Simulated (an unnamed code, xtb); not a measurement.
PBE against PBE0 for SiF3(CH3), multiplicity 1. Each level is taken at its own relaxed geometries (xtb for GFN2-xTB; the unnamed code for the rest; where no basis is named, def2-TZVP; DFT functionals carry a dispersion term only where D3 is named).

The structure compared is the lowest at PBE0 among those that both levels reach and that pass the checks made (modes over 15 cm⁻¹, clear bonding, no singlet with degenerate open orbitals and, where defined, T1 under 0.022 for singlets or 0.03 for open shells and <S²> within 0.1 of the pure value). Its geometry at PBE:

```xyz
8

Si    -0.8260     0.0000     0.1669
C      0.9778     0.0000    -0.1975
H      1.5590     0.0000     0.7349
H      1.2528    -0.8913    -0.7781
H      1.2528     0.8913    -0.7781
F     -1.2583     1.2858     1.0117
F     -1.6996     0.0000    -1.1714
F     -1.2583    -1.2858     1.0117
```
Charge 0, spin multiplicity 1.

| quantity | GFN2-xTB | PBE | PBE0 |
|---|---|---|---|
| C3v saddle (mode on H atoms) above the C3v minimum (kcal/mol) | - | 1.0 | ___ |
| mean C–H bond (Å) | 1.087 | 1.099 | ___ |
| mean C–Si bond (Å) | 1.870 | 1.840 | ___ |
| mean F–Si bond (Å) | 1.587 | 1.598 | ___ |
| highest mode (cm⁻¹) | 3046 | 3073 | ___ |
| harmonic zero-point energy (kcal/mol) | 28.17 | 28.15 | ___ |

### Question
Estimate the withheld PBE0 values from the levels shown.

### Answer

- C3v saddle (mode on H atoms) above the C3v minimum (kcal/mol), PBE0: 1.1
- mean C–H bond (Å), PBE0: 1.092
- mean C–Si bond (Å), PBE0: 1.828
- mean F–Si bond (Å), PBE0: 1.579
- highest mode (cm⁻¹), PBE0: 3153
- harmonic zero-point energy (kcal/mol), PBE0: 29.04

PBE − PBE0: C3v saddle (mode on H atoms) above the C3v minimum (kcal/mol) -0.1; mean C–H bond (Å) +0.007; mean C–Si bond (Å) +0.012; mean F–Si bond (Å) +0.019; highest mode (cm⁻¹) -80; harmonic zero-point energy (kcal/mol) -0.90.

A dash: that level gave no like point that passes the checks.

Energy differences are electronic, without zero-point terms. The ab initio and DFT runs are restricted. Only some starts were tried; other isomers or loose complexes may lie lower. Modes are matched by rank, not by symmetry. 

PBE0 is itself an approximate functional, so these are differences between two approximations. Differences are taken before rounding.
Bonds are judged by distance (1.2 times the sum of covalent radii, 1.32 for bridging hydrogen, 1.5 where pieces are held stiffly; atoms across a flat four-ring of two O, N, S or halogen bridges, and doubly bridged s-block atoms, are not joined).
